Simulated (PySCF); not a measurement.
# Spin states and ions at one geometry of ReO3(CH3)

PySCF 2.14.0, RKS r2SCAN, Re def2-SVP with ECP60, O def2-SVP, C def2-SVP, H def2-SVP; non-relativistic Hamiltonian with scalar-relativistic core potentials where named; density fitting; no spin-orbit coupling; singlets restricted, open shells unrestricted. The geometry is relaxed for charge 0, singlet, vacuum:

```xyz
8

Re    0.0366   -0.0366    0.0366
O     0.9843    1.0250    0.9843
O    -1.0250   -0.9843    0.9843
O     0.9843   -0.9843   -1.0250
C    -1.1591    1.1591   -1.1591
H    -1.7932    0.5187   -1.7932
H    -1.7932    1.7932   -0.5187
H    -0.5187    1.7932   -1.7932
```

Energies count from the relaxed state; an electron taken off or put on is at rest in vacuum. Charges and spins are Mulliken's.

```
                     state  energy (eV)  spin squared  charge on Re1 (e)  spin on Re1 (e)  dipole about the centre of mass (D)
 charge 0, singlet, vacuum         0.00          0.00               1.15             0.00                                 3.26
 charge 0, triplet, vacuum         4.15          2.03               1.03             0.54                                 2.26
charge -1, doublet, vacuum        -0.55          0.76               0.83             0.65                                 2.11
```

Question: What does the state charge +1, doublet, vacuum give?

Answer: energy (eV) 11.64, spin squared 0.78, charge on Re1 (e) 1.30, spin on Re1 (e) -0.24, dipole about the centre of mass (D) 3.56.

With an electron taken off (doublet) the charges change, summed by element, by Re +0.15 e, O +0.63 e, C +0.02 e, H +0.20 e. The vertical ionisation energy is 11.64 eV, against −ε(HOMO) = 8.43 eV of the relaxed state. The level lies 3.2 eV too high, as is usual for semilocal functionals and global hybrids, which keep a self-interaction error.

With an electron put on (doublet) the charges change, summed by element, by Re -0.32 e, O -0.47 e, C +0.04 e, H -0.26 e. The vertical electron affinity is 0.55 eV, against −ε(LUMO) = 3.76 eV of the relaxed state. The basis has no diffuse functions, which an added electron needs. The added electron's level lies above zero.

Open shells may have lower solutions than those found.

No frequency check is given that shows the relaxed geometry to be a minimum.

Timing: 5 timed runs behind this (inputs of 8 atoms) took 8.4 to 51 s of wall time each (median 16 s), on 2 threads of Intel Xeon 6975P-C (Granite Rapids). The hosts were shared with other jobs.
